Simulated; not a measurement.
Results of a calculation; reference values are marked as such.
Fl, configuration [Rn] 5f14 6d10 7s2 7p2 (a chosen configuration; the ground configuration is not known). Level of theory: scalar-relativistic Kohn-Sham, exchange-only r2SCAN, spin-unpolarised, spherical densities, finite nucleus; meta-GGA in the generalised Kohn-Sham scheme; Fermi nuclear charge, rms radius 6.1 fm (estimated from 0.836 A^(1/3) + 0.57 fm) (a radial shooting solver on a logarithmic mesh with Libxc functionals).

Normalised radial functions P(r) = r R(r), r in bohr:

```
   r/bohr * 5d, o 5f, + 7s (the largest magnitude, 1.55, reaches the edge; | marks zero, & curves that meet)
 0.002251                             &+
 0.003125                             &+
 0.004339                             &+
 0.005975                             &+
 0.008294                             &
  0.01151                             &*
  0.01598                            +o *
  0.02219                           + o  *
  0.03056                           + o     *
  0.04242                             +o       *
  0.05888                             | +o        *
  0.08174                             |  +  o   *
   0.1126                             +*         o
   0.1563                  *       +  |             o
   0.2169             *             + |          o
   0.3011                            &|   +
    0.418            o                |   +                *
   0.5757     o                   +   |                          *
   0.7991          o           +      |               *
    1.109                   o         | +  *
     1.54                          o  |*          +
    2.138                            o*            +
    2.944                             &       +
    4.087                             &  +
    5.673                             &+
    7.876                             &
    10.93                             &
```

5d: eigenvalue -314.69 eV, 2 radial nodes at r = 0.117, 0.306 bohr, <r> = 0.572 bohr, 90 % of the charge inside 0.822 bohr. 5f: eigenvalue -99.020 eV, 1 radial node at r = 0.292 bohr, <r> = 0.673 bohr, 90 % of the charge inside 1.01 bohr. 7s: eigenvalue -15.182 eV, 6 radial nodes at r = 0.00965, 0.0429, 0.112, 0.242, 0.491, 1.04 bohr, <r> = 2.17 bohr, 90 % of the charge inside 3.16 bohr.

Run time: the calculation behind this took 0.17 s on one thread (processor not recorded).
